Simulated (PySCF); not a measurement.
Bonds: B1-Se2 2.324 Å, B1-F11 1.346 Å, B1-F12 1.347 Å, B1-F13 1.355 Å, Se2-C3 1.935 Å, Se2-C4 1.934 Å. C3 carries H5, H6, H7; C4 carries H8, H9, H10.

Geometry: PBE0-D3(BJ)/def2-SVP; GIAO absolute shieldings from PySCF 2.14.0 with density-fitted response routines, gas phase, non-relativistic, averaged over equivalent atoms.

At PBE0/pcSseg-1 (173 basis functions, 28 s wall time on 1 thread of an Arm Neoverse V1, shared host):
```tsv
atoms	σ (ppm)
B1	97.0
Se2	1739.8
C3/C4	167.0
H5/H6/H7/H8/H9/H10	29.30
F11/F12/F13	311.3
```

Question: What do these become at B3LYP/pcSseg-1?

Answer: 
```tsv
atoms	σ at B3LYP/pcSseg-1	change
B1	93.9	-3.1
Se2	1664.5	-75.3
C3/C4	160.5	-6.5
H5/H6/H7/H8/H9/H10	29.41	+0.11
F11/F12/F13	309.4	-1.9
```

The largest change is at Se2 (selenium bonded to 2 C, B). Cost: 173 basis functions, 20 s wall time on 1 thread of an Arm Neoverse V1, shared host.

Relativistic effects, spin–orbit coupling among them, are left out; they matter for Se and for the light atoms bonded to it. The averaged F atoms aren't alike in the static structure (σ from 306 to 322 ppm); the average presumes fast exchange among these sites.
